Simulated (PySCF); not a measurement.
Adding and removing an electron: TeAt

UHF-CCSD; PySCF, scalar-relativistic core potentials, basis sets Te def2-SVP with ECP28, At def2-SVP with ECP60. Neutral (UHF): doublet (π ↑), Re = 2.817 Å, ωe = 176 cm⁻¹, De = 1.36 eV.

TeAt⁺ (UHF): triplet (π ↑↑), Re = 2.722 Å, ωe = 198 cm⁻¹. The energies at the minima are -528.58555 hartree for TeAt and -528.29868 for TeAt⁺.

(1) Work out the adiabatic ionisation energy, without and with harmonic zero-point energies (1 hartree = 27.2114 eV, 1 eV = 8065.5 cm⁻¹), and the change of the bond length.

Correlated steps freeze 8 core orbitals. Correlated levels converge slowly with the basis: in double zeta they bind strong bonds too weakly, by up to about 1 eV, and carry superposition errors of some tenths. Spin–orbit coupling is left out, which matters for elements this heavy, above all for dissociation energies. States were picked by a PBE0 search and need not be the measured ground states.

Results:

(1) At UHF-CCSD: 0.28687 hartree = 7.806 eV between the minima; the zero-point term (198.0 − 176.0)/2 cm⁻¹ = +0.001 eV makes it 7.807 eV. Re changes by -9.5 pm against the neutral. The electron leaves a π orbital, and the shorter bond of the ion fits an antibonding orbital, or a change in how ionic the bond is.
